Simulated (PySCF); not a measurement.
## Telling isomers of C₇H₇NO₂ apart by NMR

Gas phase, non-relativistic, one computed conformer, one averaged value for each set of equivalent atoms. Geometry from PBE0-D3(BJ)/def2-SVP; shielding tensors at PBE0/pcSseg-1 (GIAO); PySCF 2.14.

Referencing at the same level of theory: 1H (σref 31.27), 13C (σref 184.41) vs TMS. Where no couplings were computed, multiplicities follow the n + 1 count of equivalent neighbours, and m marks all less simple cases (inequivalent or close neighbours, rings, F or P nearby). Shifts are as computed. Against solution values, carbons near 30 ppm lie about +2 ppm off and those near 130 ppm about +5 ppm. Of 1211 compounds with measured shifts, 218 miss one by over three times the rms of a fit or turn the order of signals round; such compounds aren't used in these exercises.

(1) Tabulate the signals of `Cc1cccc([N+](=O)[O-])c1`, `COC(=O)c1ccncc1` and their relative energies.

(2) What is the quickest way to tell Cc1cccc([N+](=O)[O-])c1 from COC(=O)c1ccncc1?

Answers

(1) 
```json
{"SMILES": "Cc1cccc([N+](=O)[O-])c1", "carbon types": "2×C 4×CH 1×CH3", "δC": "152.4, 144.6, 141.1, 133.8, 130.2, 127.1, 23.0", "δH": "8.37 (d, 1H), 8.37 (s, 1H), 7.62 (m, 1H), 7.56 (m, 1H), 2.52 (s, 3H)", "E rel. (kcal/mol)": "55.8"}
{"SMILES": "COC(=O)c1ccncc1", "carbon types": "2×C 4×CH 1×CH3", "δC": "169.8, 156.5, 140.0, 128.1, 52.7", "δH": "8.98 (d, 2H), 7.93 (d, 2H), 3.91 (s, 3H)", "E rel. (kcal/mol)": "0.0"}
```

Energies are electronic energies at PBE0/pcSseg-1 on these geometries, without zero-point or thermal terms, each for the one conformer computed, which needn't be the lowest.

(2) Count the carbon signals: 7 against 5. The first has a methyl carbon on an aromatic ring (CH3) at 23.0 ppm, the second a methyl carbon bonded to O (CH3) at 52.7 ppm. Their most deshielded carbons lie at 152.4 and 169.8 ppm. In the proton spectra the most deshielded non-exchanging signals are 8.37 (d, 1H) and 8.98 (d, 2H).

Of two timed runs behind this (PBE0/pcSseg-1 NMR shielding; inputs of 17 atoms), the shorter took 23 s of wall time and the longer 44 s, on one thread of AMD EPYC 9R45 (where recorded). Some hosts were shared with other jobs.
